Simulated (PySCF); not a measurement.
[Cu(NCH)4]2+: Cu(II) (d9), charge +2. The structure is a model geometry with rigid ligands and bond lengths from ionic radii and bond length changed to 0.92 of its base value, not a minimum; coordination tetrahedral, point group Td, metal–donor distances 1.87 Å.

```
13

Cu    0.000    0.000    0.000
N     1.078    1.078    1.078
C     1.742    1.742    1.742
H     2.366    2.366    2.366
N    -1.078   -1.078    1.078
C    -1.742   -1.742    1.742
H    -2.366   -2.366    2.366
N    -1.078    1.078   -1.078
C    -1.742    1.742   -1.742
H    -2.366    2.366   -2.366
N     1.078   -1.078   -1.078
C     1.742   -1.742   -1.742
H     2.366   -2.366   -2.366
```

Method (PySCF 2.14, density fitting): CASSCF(9,5) with orbitals averaged over all microstates of the shell, strongly contracted NEVPT2 on the averaged canonical orbitals; basis x2c-TZVPall on the metal, x2c-SVPall elsewhere; spin-free X2C; gas phase; spin-orbit coupling by state interaction with the mean-field operator over all roots.

What is the ground state?

2T2 (S = 1/2, orbital degeneracy 3), with 4.0 electrons in the lower (e-type) set and 5.0 in the upper (t2-type) set, by NEVPT2.

Where do the spin-allowed transitions within the shell lie?

By NEVPT2: 2E at 6483 cm⁻¹ (1543 nm). The strongest, at 6483 cm⁻¹, has f = 1.1e-04.

What ligand-field parameters describe the result?

At NEVPT2 level: orbital energies 0, 0, 6483, 6483, 6483 cm⁻¹; 10Dq = 6483 cm⁻¹; ζ = 793 cm⁻¹ (free ion 818).

What magnetic behaviour follows?

Degenerate or low-lying orbital states mix with the ground state, so no spin-only Hamiltonian applies. The lowest spin-orbit level is 2-fold, effective g = 1.83, 1.83, 1.83; the next lies at 1013.7 cm⁻¹. μeff is 2.31 μB at 300 K and 1.62 μB at 10 K; the spin-only value is 1.73 μB.

The ground state is orbitally degenerate in this regular structure, which would distort (Jahn–Teller), so its moment is that of the undistorted model. NEVPT2 lifts 2E from 4688 to 6483 cm⁻¹; on the d shell alone such lifts tend to overshoot.

The job took 7.8 s on one thread of Intel Xeon 6975P-C (shared host), with 180 basis functions, launched as `OMP_NUM_THREADS=1 python lf_run.py task.json out`.
